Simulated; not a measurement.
The numbers below are computed, except where a source is named.
Task: These are the eigenvalues of the occupied orbitals of an atom or ion with whole-number occupations (hartree). Code: a radial shooting solver on a logarithmic mesh with Libxc functionals. Model: scalar-relativistic Kohn-Sham, PBE, spin-unpolarised, spherical densities, finite nucleus; Fermi nuclear charge, rms radius of each element as measured or else 0.836 A^(1/3) + 0.57 fm.

orbital  eigenvalue
1s        -4730.670
2s        -900.2024
2p        -736.8953
3s        -231.2419
3p        -186.3475
3d        -149.8100
4s        -61.19417
4p        -46.54676
4d        -32.65023
4f        -18.24759
5s        -14.67817
5p        -10.04593
5d         -5.38912
6s         -2.92964
6p         -1.77934
5f         -1.14263
7p         -0.49995

Which element is it, and in what charge state? The configuration may be excited.

Result: Z = 96, curium, charge +2: Cm2+ in [Rn] 5f6 7p2. The list shows which subshells hold electrons but not how many an open one holds; the 1s level, -4730.7 hartree, gives Z - s = 97.3 by -(Z - s)^2/2, which with screening and relativity narrows Z to a few neighbours, and the depths of the outer levels then fix element, charge and occupations together.

Run time: the run behind this needed 0.23 s of wall time on one thread (processor not recorded).
